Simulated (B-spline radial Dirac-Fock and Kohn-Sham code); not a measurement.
# Fm⁵⁸⁺: scattering cross sections and density moments

System: the Fm⁵⁸⁺ ion, [Kr] 4d6.

Input of the calculation (task.json; shells as n, l, electrons):

```json
{"items": [{
  "Z": 100,
  "q": 58,
  "cfg": [[1, 0, 2], [2, 0, 2], [2, 1, 6], [3, 0, 2], [3, 1, 6], [3, 2, 10], [4, 0, 2], [4, 1, 6], [4, 2, 6]],
  "A": 257,
  "rrms": 5.8852,
  "do": ["scatter"],
  "s": [0.0, 0.05, 0.1, 0.15, 0.2, 0.25, 0.3, 0.35, 0.4, 0.45, 0.5, 0.6, 0.7, 0.8, 0.9, 1.0, 1.1, 1.2, 1.4, 1.6, 1.8, 2.0, 2.5, 3.0, 3.5, 4.0, 5.0, 6.0],
  "pz": [0, 0.1, 0.13, 0.18, 0.24, 0.32, 0.44, 0.58, 0.78, 1.1, 1.4, 1.9, 2.5, 3.4, 4.6, 6.1, 8.2, 11.0, 15.0, 20.0, 27.0],
  "hv_scatter": [1000, 5000, 8047.8, 20000, 30000, 100000, 200000, 1000000]
}]}
```

Command: `python xray_run.py task.json out`

Model: Dirac-Fock orbitals of the configuration average with a finite nucleus. Program: an atomic code on a B-spline grid.

- Sum of ⟨r⟩: 6.511 bohr
- Sum of ⟨r²⟩: 1.554 bohr²
- Sum of ⟨1/r⟩: 801.68 per bohr
- Langevin diamagnetic susceptibility: -1.23 × 10⁻⁶ cm³/mol
- Lamb shielding (α²/3)Σ⟨1/r⟩: 14230 ppm

Coherent scattering is the Thomson cross section weighted by f₀², without anomalous dispersion; incoherent scattering is Klein-Nishina weighted by S. The Lamb formula is the non-relativistic shielding expression. Electron correlation is left out. A dash stands where the photon energy is too low for the impulse approximation behind that column.

```
hν (keV)  coherent (b)  incoherent (b)  incoherent per electron (b)
       1          1171               –                            –
       5          1124               –                            –
  8.0478          1052               –                            –
      20         685.8           4.786                        0.114
      30         468.5           7.331                        0.175
     100         94.10           13.61                        0.324
     200         30.24           13.97                        0.333
    1000         1.605           8.609                        0.205
```

Incoherent scattering overtakes coherent scattering between 200 and 1000 keV.
